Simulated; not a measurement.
Reactions of CH5GaO2S (`C[O][Ga]([OH])[SH]`).

Isolated molecules relaxed with PBE0-D4/def2-TZVP; ΔE leaves out vibrations. CCSD(T)/CBS is the MP2 limit (def2-TZVPP, def2-QZVPP) plus CCSD(T) − MP2 in def2-TZVPP, frozen cores. This one scheme is used for every species. Functionals use def2-TZVPP. def2 core potentials past Kr. For Au, Br, Ga, Ge outer-core shells are correlated without core-valence functions, which leaves a few kJ/mol of doubt a bond. Scalar relativity is left out up to krypton. Each species was taken in one conformer, which may not be the lowest. Close contacts that the SMILES don't draw, and that count in the energies: H···Si 1.63 Å in `O[SiH]1C[SiH2]1`.

```json
{"reaction": "`C[O][Ga]([OH])[SH]` + `[NH2][Ge][Cl]` → `[OH][Ga]([SH])[Cl]` + `C[O][Ge][NH2]`", "ωB97M-V (kJ/mol)": "-21", "CCSD(T)/CBS(def2) (kJ/mol)": "-19"}
{"reaction": "`C[O][Ga]([OH])[SH]` + `C=C(S)S` → `[OH][Ga]([SH])[SH]` + `C=C(S)OC`", "ωB97M-V (kJ/mol)": "-41", "CCSD(T)/CBS(def2) (kJ/mol)": "-32"}
{"reaction": "`C[O][Ga]([OH])[SH]` + `CC(C)[SiH3]` → `C[O][Ga]([CH3])[SH]` + `CC(O)[SiH3]`", "ωB97M-V (kJ/mol)": "103", "CCSD(T)/CBS(def2) (kJ/mol)": "108"}
{"reaction": "`C[O][Ga]([OH])[SH]` + `OC=S` → `C[O][Ga]([OH])[OH]` + `S=CS`", "ωB97M-V (kJ/mol)": "26", "CCSD(T)/CBS(def2) (kJ/mol)": "17"}
{"reaction": "`C[O][Ga]([OH])[SH]` + `C[N](C)[Au]` → `C[N](C)[Ga]([OH])[SH]` + `C[O][Au]`", "ωB97M-V (kJ/mol)": "42", "CCSD(T)/CBS(def2) (kJ/mol)": "57"}
{"reaction": "`C[O][Ga]([OH])[SH]` + `C[SiH](F)O[SiH2]O` → `C[O][Ga]([F])[SH]` + `C[SiH](O)O[SiH2]O`", "ωB97M-V (kJ/mol)": "15", "CCSD(T)/CBS(def2) (kJ/mol)": "21"}
{"reaction": "`C[O][Ga]([OH])[SH]` + `[SiH3]OCS` → `[OH][Ga]([SH])[O][SiH3]` + `COCS`", "ωB97M-V (kJ/mol)": "-44", "CCSD(T)/CBS(def2) (kJ/mol)": "-44"}
{"reaction": "`C[O][Ga]([OH])[SH]` + `O[SiH]1C[SiH2]1` → `C[O][GaH][OH]` + `O[Si]1(S)C[SiH2]1`", "ωB97M-V (kJ/mol)": "1", "CCSD(T)/CBS(def2) (kJ/mol)": "-5"}
{"reaction": "`C[O][Ga]([OH])[SH]` + HBr → `[OH][Ga]([SH])[Br]` + CH₃OH", "ωB97M-V (kJ/mol)": "-72", "CCSD(T)/CBS(def2) (kJ/mol)": "-69"}
{"reaction": "`C[O][Ga]([OH])[SH]` + `O[SiH](Br)O[SiH3]` → `[OH][Ga]([SH])[Br]` + `CO[SiH](O)O[SiH3]`", "ωB97M-V (kJ/mol)": "-84", "CCSD(T)/CBS(def2) (kJ/mol)": "-81"}
```

Largest T1 diagnostic: 0.033, for `C[O][Au]`, so its coupled-cluster energy is less sure.

Wall times of runs on species here (2 to 14 atoms): PBE0-D4/def2-TZVPP single point (30 runs), 0.5 to 18 s each on 2 to 4 threads, plus one NVIDIA H100 GPU for 5 of the runs; wB97M-V/def2-TZVPP single point (30 runs), 1.5 to 22 s each on 2 to 4 threads, plus one NVIDIA H100 GPU for 5 of the runs; PBE0-D4/def2-TZVP relaxation (30 runs), 2.5 s to 4.5 min each on 2 to 4 threads, plus one NVIDIA H100 GPU for 9 of the runs; PBE0-D4/def2-TZVP vibrational analysis (21 runs), 3.5 s to 3.4 min each on 2 to 4 threads, plus one NVIDIA H100 GPU for 3 of the runs. They ran on various AMD EPYC, Arm Neoverse and Intel Xeon processors (where recorded). Some hosts and some GPUs were shared, so the times are rough. The program was a development build.
